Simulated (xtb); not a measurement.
xtb input (GFN1-xTB):

```bash
xtb mol.xyz --gfn 1 --opt tight --chrg -1 --uhf 0
```
mol.xyz:
```
4

F     -0.22002645    -1.07656163     0.55314274
O      0.12486585     1.04975779    -0.56703464
H      1.05379305     1.18859440    -0.36058135
H     -0.07248177     0.10239789    -0.08142613
```

Output:

```
           -------------------------------------------------
          |                Calculation Setup                |
           -------------------------------------------------

molecular fragmentation (1/2 indicates fragments):
1222
# atoms in fragment 1/2:     1     3
 fragment masses (1/2) :       19.00       18.02
CMA distance (Bohr)    :   4.492
constraining FC (au)   :  0.0500

           -------------------------------------------------
          |                 G F N 1 - x T B                 |
           -------------------------------------------------

        Reference                      10.1021/acs.jctc.7b00118
      * Hamiltonian:
        H0-scaling (s, p, d)           1.850000    2.250000    2.000000
        zeta-weighting                 0.000000
      * Dispersion:
        s8                             2.400000
        a1                             0.630000
        a2                             5.000000
        s9                             0.000000
      * Repulsion:
        kExp                           1.500000
        rExp                           1.000000
      * Coulomb:
        alpha                          2.000000
        third order                    atomic
        anisotropic                    false
      * Halogen bond correction:
        rad-scale                      1.300000
        damping                        0.440000

          ...................................................
          :                      SETUP                      :
          :.................................................:
          :  # basis functions                  12          :
          :  # atomic orbitals                  12          :
          :  # shells                            8          :
          :  # electrons                        16          :
          :  # halogen bonds                     0          :
          :  max. iterations                   250          :
          :  Hamiltonian                  GFN1-xTB          :
          :  restarted?                      false          :
          :  GBSA solvation                  false          :
          :  PC potential                    false          :
          :  electronic temp.          300.0000000     K    :
          :  accuracy                    1.0000000          :
          :  -> integral cutoff          0.2500000E+02      :
          :  -> integral neglect         0.1000000E-07      :
          :  -> SCF convergence          0.1000000E-05 Eh   :
          :  -> wf. convergence          0.2000000E-04 e    :
          :  Broyden damping             0.4000000          :
          :  net charge                         -1          :
          :  unpaired electrons                  0          :
          ...................................................

 iter      E             dE          RMSdq      gap      omega  full diag
[...]
        12                          0.7154972              19.4697
      -------------------------------------------------------------
                  HL-Gap            0.2608335 Eh            7.0976 eV
             Fermi-level           -0.0172257 Eh           -0.4687 eV

 SCC (total)                   0 d,  0 h,  0 min,  0.001 sec
 SCC setup                      ...        0 min,  0.000 sec (  4.002%)
 Dispersion                     ...        0 min,  0.000 sec (  0.874%)
 classical contributions        ...        0 min,  0.000 sec (  0.339%)
 integral evaluation            ...        0 min,  0.000 sec ( 31.969%)
 iterations                     ...        0 min,  0.000 sec ( 11.475%)
 molecular gradient             ...        0 min,  0.000 sec ( 46.306%)
 printout                       ...        0 min,  0.000 sec (  4.264%)

         :::::::::::::::::::::::::::::::::::::::::::::::::::::
         ::                     SUMMARY                     ::
         :::::::::::::::::::::::::::::::::::::::::::::::::::::
         :: total energy             -11.136411332299 Eh    ::
         :: gradient norm              0.000204009587 Eh/a0 ::
         :: HOMO-LUMO gap              7.097640960383 eV    ::
         ::.................................................::
         :: SCC energy               -11.161951510718 Eh    ::
         :: -> electrostatic           0.297802110979 Eh    ::
         :: repulsion energy           0.025852618615 Eh    ::
         :: dispersion energy         -0.000312440195 Eh    ::
         :: halogen bond corr.         0.000000000000 Eh    ::
         :: add. restraining           0.000000000000 Eh    ::
         :: total charge              -1.000000000000 e     ::
         :::::::::::::::::::::::::::::::::::::::::::::::::::::

           -------------------------------------------------
          |                Property Printout                |
           -------------------------------------------------

    * Orbital Energies and Occupations

         #    Occupation            Energy/Eh            Energy/eV
      -------------------------------------------------------------
         1        2.0000           -0.4856344             -13.2148
         2        2.0000           -0.4134899             -11.2516
         3        2.0000           -0.3233297              -8.7983
         4        2.0000           -0.2798710              -7.6157
         5        2.0000           -0.2259268              -6.1478
         6        2.0000           -0.1498343              -4.0772
         7        2.0000           -0.1496508              -4.0722
         8        2.0000           -0.1476425              -4.0176 (HOMO)
         9                          0.1131910               3.0801 (LUMO)
        10                          0.2436576               6.6303
        11                          0.5827541              15.8575
        12                          0.7154972              19.4697
      -------------------------------------------------------------
                  HL-Gap            0.2608335 Eh            7.0976 eV
             Fermi-level           -0.0172257 Eh           -0.4687 eV

  Mulliken/CM5 charges         n(s)   n(p)   n(d)
     1F    -0.82498 -0.84895   1.947  5.878  0.000
     2O    -0.79709 -1.09375   1.738  5.059  0.000
     3H     0.25708  0.42536   0.743  0.000  0.000
     4H     0.36499  0.51734   0.635  0.000  0.000

Wiberg/Mayer (AO) data.
largest (>0.10) Wiberg bond orders for each atom

 ---------------------------------------------------------------------------
     #   Z sym  total        # sym  WBO       # sym  WBO       # sym  WBO
 ---------------------------------------------------------------------------
     1   9 F    0.324 --     4 H    0.240
     2   8 O    1.664 --     3 H    0.942     4 H    0.653
     3   1 H    0.957 --     2 O    0.942
     4   1 H    0.894 --     2 O    0.653     1 F    0.240
 ---------------------------------------------------------------------------

Topologies differ in total number of bonds
Writing topology from bond orders to xtbtopo.mol

 dipole moment from electron density (au)
     X       Y       Z
   0.8267   0.5990  -0.0905  total (Debye):    2.605

           -------------------------------------------------
          |                Geometry Summary                 |
           -------------------------------------------------

      molecular mass/u    :       37.0136896
   center of mass at/Å    :       -0.0106381      -0.0430716       0.0215644
  moments of inertia/u·Å² :        0.8855006E+00   0.5201603E+02   0.5290153E+02
rotational constants/cm⁻¹ :        0.1903740E+02   0.3240853E+00   0.3186606E+00

 * 1 selected distances

     #   Z          #   Z                                           value/Å
     2   8 O        3   1 H                                       0.9595868 (max)

 * 1 distinct bonds (by element types)

   Z      Z             #   av. dist./Å        max./Å        min./Å
Note: The following floating-point exceptions are signalling: IEEE_DENORMAL
normal termination of xtb
   1 H    8 O           1     0.9595868     0.9595868     0.9595868

optimized geometry written to: xtbopt.xyz

           -------------------------------------------------
          | TOTAL ENERGY              -11.136411332299 Eh   |
          | GRADIENT NORM               0.000204009587 Eh/α |
          | HOMO-LUMO GAP               7.097640960383 eV   |
           -------------------------------------------------

------------------------------------------------------------------------
------------------------------------------------------------------------
 total:
 SCF:
 ANC optimizer:
```
